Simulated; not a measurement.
Effect of the nuclear size on neutral flerovium, [Rn] 5f14 6d10 7s2 7p2. All-electron calculation, Dirac Kohn-Sham, PBE, spin-unpolarised, spherical densities, finite nucleus; open shells are shared between the two j in proportion to 2j + 1; Fermi nuclear charge, rms radius 6.1 fm. Program: a radial shooting solver on a logarithmic mesh with Libxc functionals. The rms radius is varied about that value; shifts are against it.

| rms radius (fm) | total energy shift (eV) | density at nucleus (e/bohr^3) | 1s1/2 shift (meV) | 2s1/2 shift (meV) | 6s1/2 shift (meV) | 6p1/2 shift (meV) | 7s1/2 shift (meV) | 7p1/2 shift (meV) | 7p3/2 shift (meV) |
|---|---|---|---|---|---|---|---|---|---|
| 5.3162 | -809 | 4.8e+07 | -284000 | -62300 | -328 | -49.5 | -43.1 | -2.25 | 2.28 |
| 5.5299 | -590 | 4.619e+07 | -207000 | -45400 | -239 | -36.1 | -31.4 | -1.64 | 1.66 |
| 6.1036 | 0 | 4.196e+07 | 0.000 | 0.000 | 0.000 | 0.000 | 0.000 | 0.000 | 0.000 |
| 6.2928 | 195 | 4.073e+07 | 68600 | 15000 | 78.9 | 12.0 | 10.4 | 0.547 | -0.551 |
| 7.129 | 1060 | 3.605e+07 | 372000 | 81200 | 427 | 65.4 | 56.1 | 2.99 | -3.00 |

Slopes of the eigenvalues against <r^2> in GHz/fm^2, as finite differences over the two radii next to the reference (eigenvalue slopes, not the field-shift constants of lines): 1s1/2 7400000, 2s1/2 1620000, 6s1/2 8520, 6p1/2 1290, 7s1/2 1120, 7p1/2 58.7, 7p3/2 -59.4.

Run times: 5 timed runs behind this took 0.23 s of wall time each, on one thread (processor not recorded).
